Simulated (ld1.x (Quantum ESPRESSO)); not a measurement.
## U (Z = 92): TM pseudisation with PBE, scalar-relativistic reference atom.

Input for ld1.x (Quantum ESPRESSO) 7.5:

```
&input
   title='U', zed=92., rel=1, dft='PBE', iswitch=3,
   config='[Rn] 5f3 6d1 7s1 7p1',
   nld=4, rlderiv=2.45, eminld=-6.0, emaxld=5.0, deld=0.02
 /
 &inputp
   pseudotype=2, tm=.true., lloc=2,
   nlcc=.true., rcore=0.90,
   file_pseudopw='U.UPF', file_wfcaegen='ae.wfc', file_wfcncgen='nc.wfc', file_beta='beta', file_chi='chi'
 /
4
6S  1  0   2.00   0.00  1.90  1.90  0.0
6P  2  1   6.00   0.00  2.25  2.25  0.0
5F  4  3   3.00   0.00  1.65  1.65  0.0
6D  3  2   1.00   0.00  1.10  1.10  0.0
 &test
   configts(1)='5f3 6s2 6p6 6d1 7s1 7p1'
 /
```

Command:

```bash
ld1.x < U.in > U.out
```

The program printed (shortened: banner, matrices, multipoles, cross overlaps and the repeated all-electron block are left out):

```
[... start of the log left out ...]
      Wfc   6P  rcut= 2.233  Using Troullier-Martins method

      Wfc   5F  rcut= 1.654  Using Troullier-Martins method

       Warning: n=4, l=3 expected 0 nodes, found *
       Setting wfc to zero for this iteration
       (This warning will only be printed once per wavefunction)

       Warning: n=1, l=0 expected 0 nodes, found *
       Setting wfc to zero for this iteration
       (This warning will only be printed once per wavefunction)

       Warning: n=2, l=1 expected 0 nodes, found *
       Setting wfc to zero for this iteration
       (This warning will only be printed once per wavefunction)

       Warning: n=3, l=2 expected 0 nodes, found *
       Setting wfc to zero for this iteration
       (This warning will only be printed once per wavefunction)

     [... 2 repeated lines left out ...]
       (This warning will only be printed once per wavefunction)

     [... 2 repeated lines left out ...]
       (This warning will only be printed once per wavefunction)

     ------------------- End of pseudopotential generation -------------------

     Computing logarithmic derivative in   2.45219

 %%%%%%%%%%%%%%%%%%%%%%%%%%%%%%%%%%%%%%%%%%%%%%%%%%%%%%%%%%%%%%%%%%%%%%%%%%%%%%
     Error in routine run_pseudo (1):
     Errors in PS-KS equation
 %%%%%%%%%%%%%%%%%%%%%%%%%%%%%%%%%%%%%%%%%%%%%%%%%%%%%%%%%%%%%%%%%%%%%%%%%%%%%%

     stopping ...
```

The run stopped because the pseudo-atom solver did not find the valence states with the expected number of nodes, which is the usual sign of a ghost state.

The run took about 0.94 s on one core of a shared server CPU.
